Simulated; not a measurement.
BeMe(CN) (C₂H₃BeN): single points at one geometry.

```yaml
crystal:
  periodic: [false, false, false]
  atoms:
    - {symbol: Be, position_ang: [0.003096, 0.008365, -0.484957]}
    - {symbol: C, position_ang: [-0.001819, -0.011871, 1.178019]}
    - {symbol: H, position_ang: [0.761395, 0.648216, 1.604414]}
    - {symbol: H, position_ang: [0.190303, -1.014002, 1.577026]}
    - {symbol: H, position_ang: [-0.963829, 0.311617, 1.590596]}
    - {symbol: C, position_ang: [0.002648, 0.021901, -2.153812]}
    - {symbol: N, position_ang: [0.008207, 0.035774, -3.311276]}
basis:
  gaussian: {orbitals: def2-TZVP, initial_orbitals: start.molden}
hamiltonian: {xc: {name: revPBE}, dispersion: d4}
scf: {omitted_lower_state_checks: [starts]}
output: {orbitals: {seedname: orbitals}}
```

The file start.molden holds the orbitals of an earlier run on this structure, at another level or in another basis.

```sh
$ dft run in.yaml --threads 4 --pin off --events-out ev --progress --plain --max-ram 3916MiB
```

Shortened log:

```
Functional definition: revPBE
788 factors; their error is unknown
mean field evaluation 1: about -4014.4508 eV, gradient 7.6e0 eV
mean field evaluation 2: about -4014.4948 eV, gradient 5.8e-2 eV
mean field evaluation 4: about -4014.4793 eV, gradient 1.4e-4 eV
mean field -4014.47927226 eV, -147.5293921436 hartree, gradient 1.8e-5 eV, S^2 0.000000; 0 other end points of the search recorded, 0 dependent functions left out
reference -4014.47932134 eV, -147.5293939474 hartree; 13, 13 occupied and 117, 117 virtual orbitals, 788 factors
Total energy: -4014.75482329 eV, -147.5395184574 hartree
Checks for a lower state left out: starts
```

It took 0.6 s on 4 threads of Arm Neoverse V1 on a shared host.

As the first input, with `gaussian: {orbitals: def2-TZVPD, initial_orbitals: start.molden}`, `correlation: {method: ccsd_t}` and without the key `hamiltonian` (abridged; 12 s):

```
Functional definition: HF
mean field -3990.25337090 eV, -146.6391066899 hartree, gradient 1.3e-6 eV, S^2 0.000000
3 core orbitals not correlated: weight in the atoms' cores, before any rotation towards them, 1.000 or more for the frozen orbitals, at most 0.000 for the correlated occupied ones
second order -15.61768997 eV of doubles, -0.00000000 eV of singles
cycle   1  -15.69113999 eV  change   -7.3e-2 eV  update   9.7e-2
cycle   2  -16.16009194 eV  change   -4.7e-1 eV  update   2.9e-2
cycle   3  -16.25375936 eV  change   -9.4e-2 eV  update   1.3e-2
cycle   4  -16.25338549 eV  change    3.7e-4 eV  update   3.3e-3
cycle   5  -16.25539121 eV  change   -2.0e-3 eV  update   1.3e-3
cycle   6  -16.25565872 eV  change   -2.7e-4 eV  update   3.4e-4
cycle   7  -16.25574947 eV  change   -9.1e-5 eV  update   1.0e-4
cycle   8  -16.25582033 eV  change   -7.1e-5 eV  update   3.0e-5
cycle   9  -16.25582642 eV  change   -6.1e-6 eV  update   1.0e-5
perturbative correction -0.72866696 eV, -0.0267780169 hartree
Total energy: -4007.23786428 eV, -147.2632753091 hartree
Checks for a lower state left out: starts
```

As the first input, with `gaussian: {orbitals: def2-TZVPD, initial_orbitals: start.molden}`, `hamiltonian: {xc: pbe, dispersion: d4}` (abridged; 0.85 s):

```
Functional definition: PBE
mean field -4010.00742370 eV, -147.3650547402 hartree, gradient 1.2e-5 eV, S^2 0.000000
Total energy: -4010.08941076 eV, -147.3680677093 hartree
Checks for a lower state left out: starts
```

As the first input, with `hamiltonian: {xc: hse06, dispersion: d4}` (abridged; 0.8 s):

```
Functional definition: HSE06
mean field -4010.07866236 eV, -147.3676727127 hartree, gradient 8.5e-5 eV, S^2 0.000000
Total energy: -4010.14260028 eV, -147.3700223878 hartree
Checks for a lower state left out: starts
```

First input, but with `hamiltonian: {xc: {name: BHLYP}, dispersion: d4}` (abridged; 0.8 s):

```
Functional definition: BHLYP
mean field -4013.34774312 eV, -147.4878092149 hartree, gradient 6.7e-6 eV, S^2 0.000000
Total energy: -4013.44223622 eV, -147.4912817723 hartree
Checks for a lower state left out: starts
```

The first input with `gaussian: {orbitals: def2-TZVPP, initial_orbitals: start.molden}`, `correlation: {method: ccsd_t}` and without the key `hamiltonian` (abridged; 10 s):

```
Functional definition: HF
mean field -3990.26065963 eV, -146.6393745456 hartree, gradient 1.8e-6 eV, S^2 0.000000
3 core orbitals not correlated: weight in the atoms' cores, before any rotation towards them, 1.000 or more for the frozen orbitals, at most 0.000 for the correlated occupied ones
second order -15.75457678 eV of doubles, -0.00000000 eV of singles
cycle   1  -15.80691512 eV  change   -5.2e-2 eV  update   9.6e-2
cycle   2  -16.27027112 eV  change   -4.6e-1 eV  update   2.9e-2
cycle   3  -16.36404516 eV  change   -9.4e-2 eV  update   1.3e-2
cycle   4  -16.36377332 eV  change    2.7e-4 eV  update   3.2e-3
cycle   5  -16.36577171 eV  change   -2.0e-3 eV  update   1.3e-3
cycle   6  -16.36617160 eV  change   -4.0e-4 eV  update   3.4e-4
cycle   7  -16.36627422 eV  change   -1.0e-4 eV  update   9.7e-5
cycle   8  -16.36632978 eV  change   -5.6e-5 eV  update   2.7e-5
cycle   9  -16.36633417 eV  change   -4.4e-6 eV  update   9.1e-6
perturbative correction -0.72833168 eV, -0.0267656957 hartree
Total energy: -4007.35532548 eV, -147.2675919284 hartree
Checks for a lower state left out: starts
```

The first input with `hamiltonian: {xc: r2scan, dispersion: d4}` (abridged; 1.2 s):

```
Functional definition: r2SCAN
mean field -4013.05918331 eV, -147.4772048374 hartree, gradient 2.3e-5 eV, S^2 0.000000
Total energy: -4013.08037824 eV, -147.4779837368 hartree
Checks for a lower state left out: starts
```

Geometry: r2SCAN-D4/def2-TZVP.

HSE06 is defined as in plane-wave codes, on full-range PBE exchange. Correlated methods freeze 3 core orbitals.
